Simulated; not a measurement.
Species: Cn. Configuration: [Hg] 5f14 6p5.75 6d10 7s2 7p0.25 (fractional occupations, a model configuration).

Calculated with a radial shooting solver on a logarithmic mesh with Libxc functionals: scalar-relativistic Kohn-Sham, LDA (Slater exchange, Perdew-Wang correlation), spin-unpolarised, spherical densities, point nucleus.

Energy parts (eV):
total: -1280204.09
kinetic: 1728061.99
electron-nucleus: -3445232.31
Hartree: 454993.53
exchange-correlation: -18027.29

Orbitals (lengths in bohr, moments of r in powers of bohr; r(max) is where P^2 peaks):
| orbital | occ. | eigenvalue (eV) | <r> | r(max) |
|---|---|---|---|---|
| 1s | 2 | -193654.5 | 0.009719 | 0.005193 |
| 2s | 2 | -39438.74 | 0.04091 | 0.03403 |
| 2p | 6 | -29375.37 | 0.04157 | 0.03186 |
| 3s | 2 | -10556.10 | 0.1070 | 0.09881 |
| 3p | 6 | -7878.505 | 0.1173 | 0.1080 |
| 3d | 10 | -6304.317 | 0.1083 | 0.08952 |
| 4s | 2 | -3009.230 | 0.2285 | 0.2193 |
| 4p | 6 | -2145.630 | 0.2579 | 0.2469 |
| 4d | 10 | -1547.160 | 0.2664 | 0.2497 |
| 4f | 14 | -990.9717 | 0.2529 | 0.2102 |
| 5s | 2 | -778.4586 | 0.4508 | 0.4369 |
| 5p | 6 | -491.1076 | 0.5246 | 0.5034 |
| 5d | 10 | -273.2857 | 0.5923 | 0.5539 |
| 6s | 2 | -139.6430 | 0.9213 | 0.8667 |
| 5f | 14 | -74.3250 | 0.7094 | 0.6131 |
| 6p | 5.75 | -62.9007 | 1.163 | 1.059 |
| 7s | 2 | -10.5004 | 2.407 | 2.041 |
| 6d | 10 | -9.3948 | 1.730 | 1.386 |
| 7p | 0.25 | -1.4000 | 4.520 | 3.338 |

The highest occupied level is 7p at -1.400 eV. Summed over all electrons, <r^2> = 82.13 bohr^2, which gives a Langevin (diamagnetic) susceptibility term of -65 x 10^-6 cm^3/mol. The density falls to 0.001 e/bohr^3 at r = 4.35 bohr.

The calculation behind this took 0.24 s on one thread (processor not recorded).
